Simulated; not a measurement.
Exchange energies: the exact (Fock) value of the Kohn-Sham orbitals and density-functional approximations, in hartree. Species: F2+ [He] 2s2 2p3; C4+ [He]; Ne [Ne]; Cd2+ [Kr] 4d10; Zn+ [Ar] 3d10 4s1. Method: non-relativistic Kohn-Sham, LDA (Slater exchange, Perdew-Wang correlation), spin-polarised, spherical densities, point nucleus; computed with a radial shooting solver on a logarithmic mesh with Libxc functionals. Every spin shell is full or empty, so the densities are truly spherical. Functionals are evaluated on that one density, not self-consistently.

| functional | F2+ | C4+ | Ne | Cd2+ | Zn+ |
|---|---|---|---|---|---|
| exact | -9.15470 | -3.49517 | -12.0082 | -148.397 | -69.2495 |
| LDA | -8.2184 | -3.0026 | -10.967 | -141.07 | -65.331 |
| PBE | -9.0782 | -3.4327 | -11.994 | -147.75 | -69.192 |
| AM05 | -8.3814 | -3.1150 | -11.128 | -141.59 | -65.701 |
| SOGGA | -8.7453 | -3.2741 | -11.586 | -144.96 | -67.596 |
| G96 | -9.1474 | -3.4891 | -12.069 | -148.91 | -69.691 |
| r2SCAN | -9.1461 | -3.5005 | -12.060 | -148.26 | -69.403 |
| MS2 | -9.1796 | -3.5024 | -12.086 | -147.54 | -69.196 |
| Tao-Mo | -9.1680 | -3.5025 | -12.076 | -147.21 | -69.056 |

Run times: 5 timed runs behind this took 0.1 to 0.28 s of wall time each (median 0.15 s), on one thread (processor not recorded).
